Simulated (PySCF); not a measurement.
Intended: Cl4Ti, singlet, at a GFN2-xTB geometry (such geometries of metal compounds can be far from the true shape), R2SCAN/6-31G run with PySCF.

PySCF was given this input:
```python
from pyscf import gto, scf, dft

mol = gto.Mole()
mol.atom = '''
    Ti   -0.000000   -0.000000   -0.000000
    Cl    1.685986   -0.532548   -1.153627
    Cl    0.612700    0.476490    1.963305
    Cl   -0.945935    1.675824   -0.868235
    Cl   -1.352752   -1.619767    0.058556
'''
mol.basis = '6-31g'
mol.charge = 1
mol.spin = 0
mol.verbose = 4
mol.build()

mf = dft.RKS(mol)
mf.xc = 'r2scan'
mf.kernel()
```

The log (banner, timings and long lists left out):

```
Traceback (most recent call last):
  File "input.py", line 15, in <module>
  File "site-packages/pyscf/gto/mole.py", line 2604, in build
  File "site-packages/pyscf/gto/mole.py", line 2392, in nelec
RuntimeError: Electron number 89 and spin 0 are not consistent
Note mol.spin = 2S = Nalpha - Nbeta, not 2S+1
```

### Question
Why isn't this the intended calculation, and what should change?

### Answer
The charge was typed as 1. The program stops before any SCF cycle: `RuntimeError: Electron number 89 and spin 0 are not consistent`. Mend: charge=0.
```diff
 mol.basis = '6-31g'
-mol.charge = 1
+mol.charge = 0
 mol.spin = 0
```
The mended run converges to -2690.21368 Eh.
